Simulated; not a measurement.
Steps of a relaxation of `O=[CH][AlH][OH]` with RKS PBE0-D4/def2-TZVP.

```sh
$ dft run in.yaml --threads 2 --pin off --events-out ev --progress --plain --max-ram 4352MiB
```

```yaml
crystal:
  periodic: [false, false, false]
  atoms:
    - {symbol: O, position_ang: [-1.010699, -2.075050, 0.746929]}
    - {symbol: C, position_ang: [-0.726159, -1.285910, -0.146083]}
    - {symbol: Al, position_ang: [0.305603, 0.382620, 0.373530]}
    - {symbol: O, position_ang: [0.660478, 1.483259, -0.899727]}
    - {symbol: H, position_ang: [-1.051159, -1.520410, -1.215786]}
    - {symbol: H, position_ang: [0.741863, 0.627850, 1.890211]}
    - {symbol: H, position_ang: [1.141373, 2.319641, -0.794773]}
basis:
  gaussian: {orbitals: def2-TZVP}
hamiltonian: {xc: pbe0, dispersion: d4}
relax: {f_tol: 0.005, max_steps: 150}
```

Positions (Å) and forces (eV/Å) along the path, 7 of 7 steps:

```xyz
7
step=1 energy=-11770.8616 eV
O    -1.011   -2.075    0.747    0.259    0.762   -0.952
C    -0.726   -1.286   -0.146   -0.294   -0.617    0.296
Al    0.306    0.383    0.374    0.126    0.335   -0.271
O     0.660    1.483   -0.900    0.194    0.166    0.522
H    -1.051   -1.520   -1.216    0.145    0.048    0.663
H     0.742    0.628    1.890   -0.060   -0.025   -0.237
H     1.141    2.320   -0.795   -0.371   -0.669   -0.021
7
step=2 energy=-11770.8949 eV
O    -1.003   -2.059    0.730    0.019    0.066   -0.107
C    -0.720   -1.274   -0.150   -0.047   -0.061   -0.061
Al    0.305    0.382    0.380    0.055    0.197   -0.283
O     0.653    1.467   -0.892    0.006   -0.090    0.283
H    -1.044   -1.510   -1.202    0.056    0.036    0.198
H     0.741    0.632    1.878   -0.007   -0.002   -0.026
H     1.129    2.293   -0.788   -0.081   -0.146   -0.004
7
step=3 energy=-11770.8987 eV
O    -1.001   -2.057    0.727   -0.012   -0.028    0.026
C    -0.719   -1.271   -0.150    0.016    0.025   -0.021
Al    0.304    0.383    0.373    0.004    0.034   -0.057
O     0.651    1.463   -0.888   -0.013   -0.046    0.056
H    -1.041   -1.506   -1.195   -0.006   -0.004   -0.006
H     0.740    0.635    1.869    0.004    0.003    0.010
H     1.127    2.285   -0.781    0.007    0.015   -0.009
7
step=4 energy=-11770.8988 eV
O    -1.001   -2.057    0.727    0.008   -0.008   -0.002
C    -0.717   -1.272   -0.151   -0.025    0.019    0.006
Al    0.304    0.384    0.372    0.008   -0.010   -0.008
O     0.652    1.462   -0.887    0.004    0.004    0.017
H    -1.044   -1.505   -1.195    0.009   -0.008   -0.003
H     0.740    0.636    1.869   -0.002    0.001    0.001
H     1.127    2.285   -0.780   -0.002    0.001   -0.012
7
step=5 energy=-11770.8988 eV
O    -0.998   -2.059    0.726    0.001    0.012   -0.012
C    -0.720   -1.270   -0.151    0.006   -0.014    0.010
Al    0.302    0.385    0.372   -0.007   -0.017    0.015
O     0.652    1.462   -0.886    0.012    0.022    0.001
H    -1.043   -1.506   -1.195   -0.004    0.002    0.002
H     0.740    0.637    1.869   -0.002   -0.001   -0.003
H     1.129    2.284   -0.781   -0.005   -0.005   -0.013
7
step=6 energy=-11770.8989 eV
O    -0.995   -2.061    0.725    0.000   -0.001   -0.002
C    -0.719   -1.271   -0.151    0.006    0.008    0.008
Al    0.303    0.384    0.375   -0.005   -0.006   -0.007
O     0.654    1.461   -0.884    0.001    0.003   -0.002
H    -1.046   -1.502   -1.195   -0.002   -0.002   -0.004
H     0.736    0.635    1.872    0.001    0.001    0.006
H     1.129    2.285   -0.788   -0.001   -0.003    0.001
7
step=7 energy=-11770.8989 eV
O    -0.994   -2.062    0.725    0.000    0.000    0.000
C    -0.719   -1.270   -0.151    0.001    0.001    0.000
Al    0.303    0.384    0.374   -0.001   -0.001    0.000
O     0.654    1.461   -0.884    0.000    0.000    0.000
H    -1.047   -1.502   -1.195    0.000    0.000    0.000
H     0.735    0.636    1.872    0.000    0.000    0.000
H     1.130    2.285   -0.788    0.000    0.000    0.000
```

Hardware: 2 threads of an Arm Neoverse V1 on a shared host. Wall time 21 s, peak host memory 0.27 GiB.
